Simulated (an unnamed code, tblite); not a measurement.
Isomers of Ca4Se4 (singlet), found by a short tight-binding search and relaxed with PBE0-D4/def2-SVP in the unnamed code.

The xTB rows come from tblite. Correlated methods freeze 56 core orbitals; core or outer-core shells of Ca, Se are correlated, in sets that lack core-valence functions.

Other spin states weren't relaxed.

A:

```xyz
8

Ca   -0.572    1.426    1.599
Ca    0.292   -2.015    0.878
Ca   -1.607   -0.084   -1.526
Ca    1.887    0.673   -0.951
Se   -2.200   -0.784    1.108
Se   -0.341    2.349   -1.023
Se    0.667   -1.663   -1.863
Se    1.873    0.098    1.778
```

B:

```csv
atom,x (Å),y (Å),z (Å)
Ca1,1.0687,-2.6079,1.7307
Ca2,-1.4814,1.6572,-0.5894
Ca3,1.8717,0.8757,1.0037
Ca4,-1.7002,-1.4986,-2.4013
Se5,-0.1736,-1.0794,-0.1697
Se6,-3.0273,0.6768,-2.6717
Se7,0.4784,3.0924,0.5056
Se8,2.9637,-1.1162,2.5921
```

Problem. Estimate which lies lowest at each level, and how far above it the others are (kJ/mol).

Solution. 
```
       level    A      B
    GFN1-xTB  0.0  160.9
    GFN2-xTB  0.0   92.3
 HF/def2-SVP  0.0  281.9
MP2/def2-SVP  0.0  354.1
```
Point groups (tolerance 0.1 Å): A Td, B C2. Lower isomers may exist.

Wall time of the runs with 8 atoms in the input: MP2/def2-SVP single point in the unnamed code (2 runs), 5.5 to 6 s each on 4 threads. They ran on AMD EPYC 9R45. The hosts were shared with other jobs. The unnamed code was a development build.
